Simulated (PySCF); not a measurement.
These 2 structures share the formula C4H8BrN. Level of theory: PySCF 2.14.0, PBE0-D3(BJ)/def2-SVP geometry optimisation, gas phase. Energies are electronic, without zero-point or thermal terms, for one conformer each. No frequencies were run at this level. Point groups hold within 0.08 Å.

Question: Rank from lowest to highest electronic energy at this level (kcal/mol).
A. `[CH3:1]/[C:2](=[CH:3]\[Br:4])[CH2:5][NH2:6]` with C1–C2–C5–N6 -59°, C2–C5–N6–H -70° and 172°
B. `CN(C)C(=C)Br`

Answer: A (0.0), B (7.1).

As drawn, the lower has an N–H bond, which the higher lacks.

```csv
SMILES,E (Eh),E rel (kcal/mol),dipole (D),point group,"A, B, C (MHz)"
C/C(=C\Br)CN,-2785.11912,0.0,2.54,C1,"6675, 905.7, 840.5"
C=C(Br)N(C)C,-2785.10782,7.1,2.29,C1,"4217, 1474, 1151"
```

Of two timed runs behind this (PBE0-D3(BJ)/def2-SVP geometry optimisation; inputs of 14 atoms), the shorter took 49 s of wall time and the longer 67 s, on one thread of Arm Neoverse V2 or Intel Xeon 6975P-C. The hosts were shared, so the times are rough.
